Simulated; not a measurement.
Ionisation ladder of einsteinium, from Es to Es3+. Each ion is in the ground configuration listed by NIST, and IE = E(next ion) - E(this ion). Calculated with a radial shooting solver on a logarithmic mesh with Libxc functionals: scalar-relativistic Kohn-Sham, PBE, spin-polarised, spherical densities, finite nucleus; open shells are filled with parallel spins first (spin-orbit coupling, left out, can overturn this in heavy ions); Fermi nuclear charge, rms radius 5.85 fm (estimated from 0.836 A^(1/3) + 0.57 fm).

| species | configuration | E (hartree) | IE, Delta-SCF (eV) | -e(HOMO) (eV) | HOMO | <r> HOMO (bohr) | IE, NIST (eV) | kind | error (eV) |
|---|---|---|---|---|---|---|---|---|---|
| Es | [Rn] 5f11 7s2 | -33794.5682 | 6.374 | 3.643 | 5f down | 1.18 | 6.368 | exp. | +0.005 |
| Es+ | [Rn] 5f11 7s1 | -33794.3340 | 12.715 | 9.823 | 7s up | 3.51 | 12.2 | semi-emp. | +0.515 |
| Es2+ | [Rn] 5f11 | -33793.8667 | 25.226 | 18.105 | 5f down | 1.15 | 22.7 | semi-emp. | +2.526 |
| Es3+ | [Rn] 5f10 | -33792.9397 | 40.435 | 32.535 | 5f down | 1.10 | 38.8 | semi-emp. | +1.635 |

Reference values: NIST Atomic Spectra Database (exp. = measured, semi-emp. = semi-empirical, theory = theoretical value adopted there). The ionisation energy per charge of the ion left behind rises most, in proportion, at Es2+ ([Rn] 5f11), from 6.358 to 8.409 eV. Against the entries that are not theoretical the mean signed error is +4.9 % and the largest +11.1 %. Open shells are spherical and high-spin; term and fine-structure splittings are not resolved. Spin-orbit splitting is averaged out at the scalar-relativistic level.

Run times: 5 timed runs behind this took 0.3 to 2.9 s of wall time each (median 0.31 s), on one thread (processor not recorded).
